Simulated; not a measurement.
Polarisabilities and homonuclear dispersion coefficients (atomic units). Method: scalar-relativistic Kohn-Sham, LB94 model potential, spin-unpolarised, spherical densities, finite nucleus; Fermi nuclear charge, rms radius of each element as measured or else 0.836 A^(1/3) + 0.57 fm; computed with a radial shooting solver on a logarithmic mesh with Libxc functionals. Response by self-consistent Sternheimer equations with the Hartree and adiabatic LDA kernel, the relativistic mass of each level held fixed and spin-orbit coupling left out. For heavy and open-shell atoms this level of theory can miss by tens of per cent. "Uncoupled" leaves out the induced potential. Quadrupole and octupole values are given only where no p, d or f shell is open.

Es3+: configuration [Rn] 5f10; alpha1 (bohr^3) 7.079; alpha1, uncoupled 15.46; C6 50.15
He+: configuration 1s1; alpha1 (bohr^3) 0.3347; alpha1, uncoupled 0.3393; alpha2 (bohr^5) 0.3264; alpha3 (bohr^7) 0.7925; C6 0.1303; C8 0.7222
Kr: configuration [Kr]; alpha1 (bohr^3) 16.93; alpha1, uncoupled 26.31; alpha2 (bohr^5) 96.73; alpha3 (bohr^7) 1212; C6 130.0; C8 3970; recommended alpha1 16.78 +/- 0.02
Cd2+: configuration [Kr] 4d10; alpha1 (bohr^3) 5.358; alpha1, uncoupled 8.268; alpha2 (bohr^5) 20.49; alpha3 (bohr^7) 89.77; C6 27.42; C8 412.1
V: configuration [Ar] 3d3 4s2; alpha1 (bohr^3) 66.51; alpha1, uncoupled 122.8; C6 631.8; recommended alpha1 87 +/- 10
Ra+: configuration [Rn] 7s1; alpha1 (bohr^3) 69.32; alpha1, uncoupled 100.3; alpha2 (bohr^5) 2022; alpha3 (bohr^7) 18500; C6 723.1; C8 60120

Recommended values: Schwerdtfeger and Nagle, table of static dipole polarisabilities (2023 update), measured or computed.

Beside tabulated values, note that spin-unpolarised runs miss the spin-polarisation part of the exchange energy of open shells.

Timing: 6 timed runs behind this needed 0.11 to 1.9 s of wall time each (median 0.95 s), on one thread (processor not recorded).
